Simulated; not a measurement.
Reactions of CH7BFNSi (`CNB(F)[SiH3]`).

Gas-phase electronic energies from the program, PBE0-D4/def2-TZVP geometries. CBS: MP2 limit from def2 TZ/QZ plus the TZ coupled-cluster correction, frozen cores. This one scheme is used for every species. Double bonds are as drawn, so ΔE can hold a change between cis and trans. Functionals use def2-TZVPP. B3LYP here is the variant with VWN-RPA as its local correlation; programs differ in this. def2 core potentials past Kr. For Ga, I, Sc outer-core shells are correlated without core-valence functions, which leaves a few kJ/mol of doubt a bond. Scalar relativity is left out up to krypton. One conformer a species, not always the lowest. Close contacts that the SMILES don't draw, and that count in the energies: Cl···B 2.13 Å in `BC(C)Cl`; Cl···B 2.15 Å in `BC(F)Cl`; O···B 1.68 Å in `BCO`.

```tsv
reaction	CCSD(T)/CBS(def2) (kJ/mol)
`CNB(F)[SiH3]` + `OC[SiH2]O` → `OC[SiH2]O[SiH3]` + `CNBF`	-133
`CNB(F)[SiH3]` + `NCSS` → `CNB(F)S` + `NCS[SiH3]`	?
`CNB(F)[SiH3]` + `NCSS` → `CNCSS` + `NB(F)[SiH3]`	-9
`CNB(F)[SiH3]` + `N=CO` → `O/C=N/[SiH3]` + `CNBF`	?
`CNB(F)[SiH3]` + CH₃SH → `CSB(F)[SiH3]` + CH₃NH₂	?
`CNB(F)[SiH3]` + `N=[C](O)[GaH2]` → `O/[C]([GaH2])=N/[SiH3]` + `CNBF`	-86
`CNB(F)[SiH3]` + `BC(C)Cl` → `CNB(C)[SiH3]` + `BC(F)Cl`	181
`CNB(F)[SiH3]` + `[OH][Sc]([OH])[OH]` → `[OH][Sc]([OH])[O][SiH3]` + `CNBF`	-139
`CNB(F)[SiH3]` + `Cl[SiH2]I` → `C[SiH](Cl)I` + `NB(F)[SiH3]`	-91
`CNB(F)[SiH3]` + `BCO` → `BCO[SiH3]` + `CNBF`	-108
```

Problem. Fill in the missing values. (Estimate.)

Solution. Computed: `CNB(F)[SiH3]` + `NCSS` → `CNB(F)S` + `NCS[SiH3]`: -140.5 kJ/mol; `CNB(F)[SiH3]` + `N=CO` → `O/C=N/[SiH3]` + `CNBF`: -69.9 kJ/mol; `CNB(F)[SiH3]` + CH₃SH → `CSB(F)[SiH3]` + CH₃NH₂: +55.7 kJ/mol.

Largest T1 diagnostic: 0.016, for `[OH][Sc]([OH])[OH]`.

Wall-clock times of runs on species here (5 to 15 atoms): PBE0-D4/def2-TZVPP single point (25 runs), 0.35 to 6 s each on 2 to 4 threads; PBE0-D4/def2-TZVP relaxation (25 runs), 2.7 to 76 s each on 2 to 4 threads; PBE0-D4/def2-TZVP vibrational analysis (19 runs), 7.5 s to 4.3 min each on 2 to 4 threads; CCSD(T)/def2-TZVPP single point (25 runs), 1.4 s to 17 min each on 2 to 4 threads, plus one NVIDIA H100 GPU for one of the runs. They ran on various AMD EPYC, Arm Neoverse and Intel Xeon processors (where recorded). Some hosts and some GPUs were shared, and the program was a development build.
